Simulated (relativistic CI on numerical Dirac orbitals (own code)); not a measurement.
# What each ingredient does to the levels of No⁴⁴⁺

Base calculation: Dirac-Coulomb-Breit CI, orbitals from a KLI potential per configuration, model QED (radiative potential, 1s self-energy scaled to tabulated hydrogen-like ionisation energies), unscaled Slater integrals.

Configurations in the expansion (outside the closed core [Ar] 3d10): 4s2 4p6 4d10 4f12, 4s2 4p6 4d9 4f13, 4s2 4p6 4d10 4f11 5s, 4s2 4p6 4d8 4f14, 4s2 4p6 4d10 4f10 5s2, 4s2 4p6 4d10 4f11 5p, 4s2 4p5 4d10 4f13, 4s2 4p6 4d10 4f10 5s 5p, 4s2 4p6 4d10 4f11 5d, 4s2 4p6 4d9 4f12 5s, 4s2 4p6 4d10 4f10 5p2, 4s2 4p6 4d10 4f10 5s 5d, 4s2 4p6 4d9 4f11 5s2, 4s2 4p4 4d10 4f14, 4s 4p6 4d10 4f13, 4s2 4p6 4d8 4f13 5s, 4s2 4p6 4d10 4f11 5f, 4s2 4p6 4d9 4f12 5p, 4s2 4p5 4d9 4f14, 4s2 4p6 4d10 4f11 6s, 4s2 4p6 4d10 4f11 5g, 4s2 4p6 4d10 4f11 6p, 4s2 4p6 4d8 4f13 5d, 4s2 4p6 4d10 4f11 6d, 4s2 4p5 4d10 4f12 5s, 4p6 4d10 4f14, 4s 4p6 4d9 4f14, 4s2 4p6 4d10 4f11 7s, 4s2 4p4 4d10 4f13 5s, 4s 4p6 4d10 4f12 5s, 4s 4p5 4d10 4f14, 4s 4p5 4d10 4f13 5s, 4p6 4d10 4f13 5s, 4s 4p6 4d10 4f12 6s. Levels of other configurations are missing.

The lowest level and the first level of each name with at least 55 % of one term (blank where a level has no safe partner in the second run):

| Level | Base (cm⁻¹) | Shift (cm⁻¹) |
| --- | --- | --- |
| 4s2 4p6 4d10 4f12 3H_6 | 0 | 0 |
| 4s2 4p6 4d10 4f12 3F_4 | 14457 | +1735 |
| 4s2 4p6 4d10 4f12 3P_0 | 160075 | +7851 |
| 4s2 4p6 4d10 4f12 3H_5 | 172004 | -143 |
| 4s2 4p6 4d10 4f12 3F_3 | 195331 | +1338 |
| 4s2 4p6 4d10 4f12 3P_2 | 245099 | +2887 |
| 4s2 4p6 4d10 4f12 1I_6 | 258916 | +104 |
| 4s2 4p6 4d10 4f12 3P_1 | 279167 | +3968 |
| 4s2 4p6 4d10 4f12 3H_4 | 359782 | +438 |
| 4s2 4p6 4d10 4f12 1S_0 | 526864 | +9512 |
| 4s2 4p6 4d10 4f11 5s 5I°_8 | 2606369 | +3458 |
| 4s2 4p6 4d10 4f11 5s 3I°_7 | 2626510 | +4114 |
| 4s2 4p6 4d10 4f11 5s 3D°_3 | 2730659 | +10332 |
| 4s2 4p6 4d10 4f11 5s 5I°_7 | 2780234 | +3248 |
| 4s2 4p6 4d10 4f11 5s 3K°_8 | 2841968 | +3630 |
| 4s2 4p6 4d10 4f11 5s 3P°_0 | 2875809 | +11219 |
| 4s2 4p6 4d10 4f11 5s 3L°_9 | 2900900 | +3011 |
| 4s2 4p6 4d10 4f11 5s 5D°_4 | 2900911 | +8860 |

At this charge energies of transitions that change n are usually good to better than 1 %, and those within a shell (Δn = 0) to a few per cent.

(1) One thing was changed in a second run, which moved the levels as shown. Which?
A. Breit term removed
B. QED terms removed
C. configuration mixing switched off

## Answers

(1) C. Configuration mixing switched off. Without mixing, levels that were pushed by configurations of the same parity and J return to their single-configuration places.

LS names give the leading component of a level, which can be under half, so a name can repeat, a term be missing and a line seem to break the LS rules.

Of two timed runs behind this, the shorter took 9 s of wall time and the longer 9.5 s, on one thread (processor not recorded).
